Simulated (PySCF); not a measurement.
Static polarisabilities and like-pair C6 coefficients by linear response at PBE0/def2-SVPD (PySCF, frozen core in the response, non-relativistic, gas phase), PBE0-D3(BJ)/def2-SVP geometries, one conformer each; atomic units unless stated.

| label | species | α | C6 |
| --- | --- | --- | --- |
| P | `C[SiH2]O[SiH2][SiH3]` | 100.2 | 3477 |
| Q | `COC[c+]1cc1` | 54.5 | 1334 |
| R | `N#CC1=CC[C@@H]1OC=O` | 80.8 | 2676 |
| S | `O=COC1=CC=CC=N1` | 82.2 | 2671 |
| T | `C[SiH2][SiH2]O[SiH3]` | 100.3 | 3482 |

Question: Estimate the unlike-pair coefficients by the rule C6(AB) = 2·C6(AA)·C6(BB) / [C6(AA)·αB/αA + C6(BB)·αA/αB], and compare with the geometric mean, for PQ, PS, PT, QR, QS, QT, RT and ST.

Answer: 
```
pair  combination rule  geometric mean  ratio
  PQ              2135            2154  0.991
  PS              3041            3048  0.998
  PT              3480            3480  1.000
  QR              1887            1889  0.999
  QS              1884            1888  0.998
  QT              2137            2155  0.992
  RT              3042            3053  0.996
  ST              3043            3050  0.998
```

The rule is exact for one-pole polarisabilities and never exceeds the geometric mean; the two meet where both partners have the same effective excitation energy. These unlike-pair values are estimates, not computed integrals.

Run times: 5 timed runs behind this (TDDFT PBE0/def2-SVPD; inputs of 13 to 15 atoms) took 32 to 69 s of wall time each (median 45 s), on one thread of Arm Neoverse N1 (where recorded). Some hosts were shared, so the times are rough.
